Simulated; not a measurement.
Li, 3 electrons, occupied as [He] 2s1.

Calculated with a radial shooting solver on a logarithmic mesh with Libxc functionals: scalar-relativistic Kohn-Sham, r2SCAN, spin-unpolarised, spherical densities, finite nucleus; meta-GGA in the generalised Kohn-Sham scheme; Fermi nuclear charge, rms radius 2.444 fm; without spin polarisation the odd electron is poorly described.

Energy parts (hartree):
total: -7.46639
kinetic: 7.42231
electron-nucleus: -17.11076
Hartree: 4.02679
exchange-correlation: -1.80473

Orbitals (lengths in bohr, moments of r in powers of bohr; <r^-3> diverges for s and p1/2):
orbital  occ.  eigenvalue (hartree)     <r>   <r^4>   <r^2>   <r^-3>
1s          2              -1.96880  0.5772  0.5733  0.4563        -
2s          1              -0.10478   4.004   653.3   18.99        -
2p          0              -0.03251   4.898    1629   28.96  0.05678

The highest occupied level is 2s at -2.851 eV. The electron density at the nucleus is 14 e/bohr^3 (large components only). For comparison, the ionisation energy in NIST's Atomic Spectra Database is 5.392 eV (measured). In exact Kohn-Sham theory the highest level is minus the ionisation energy, but local and semilocal functionals leave it too shallow, through self-interaction and a potential that decays too fast; potentials with the right tail come closer.

Time and hardware: the calculation behind this took 0.08 s of wall time on one thread (processor not recorded).
